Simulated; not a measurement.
A geometry optimisation was started from the structure below. HfH2Cl2, start shape: square pyramidal with the centre at the apex.

```xyz
5

Hf     0.1255     0.1255     0.7963
H      1.9463     0.1255    -0.0528
H      0.1255     1.9463    -0.0528
Cl    -2.3228     0.1255    -0.3454
Cl     0.1255    -2.3228    -0.3454
```
Charge 0, spin multiplicity 1.

Task: Where does a relaxation with B3LYP (VWN5)/def2-TZVP with def2 ECPs, restricted take it?

Result: After 8 energy evaluations the energy has fallen by 37.9 kcal/mol and the intended bonds are there, in a shape that is four-coordinate with largest angles of 141° and 141°. The end point (Cs): first-order saddle, 535i cm⁻¹. The lowest imaginary mode moves mainly H2, H3. The symmetry of the start probably held the run here.
Followed downhill from there, the structure relaxes by a further 47.4 kcal/mol and now the bonds are those of the previous point, in a shape that is tetrahedral (now against before: sorted bond angles differing by up to 35°). The end point (C2v): minimum.

Final geometry:
Bonds (Å): Hf1–H2 1.839, Hf1–H3 1.839, Hf1–Cl4 2.339, Hf1–Cl5 2.339; angles (°): H2–Hf1–H3 106.9, H2–Hf1–Cl4 108.1, H2–Hf1–Cl5 108.1, H3–Hf1–Cl4 108.1, H3–Hf1–Cl5 108.1, Cl4–Hf1–Cl5 117.1.

Spin–orbit coupling is left out, which matters for heavy atoms. Bonds are judged by distance (1.2 times the sum of covalent radii, 1.32 for bridging hydrogen, 1.5 where pieces are held stiffly; atoms across a flat four-ring of two O, N, S or halogen bridges, and doubly bridged s-block atoms, are not joined).
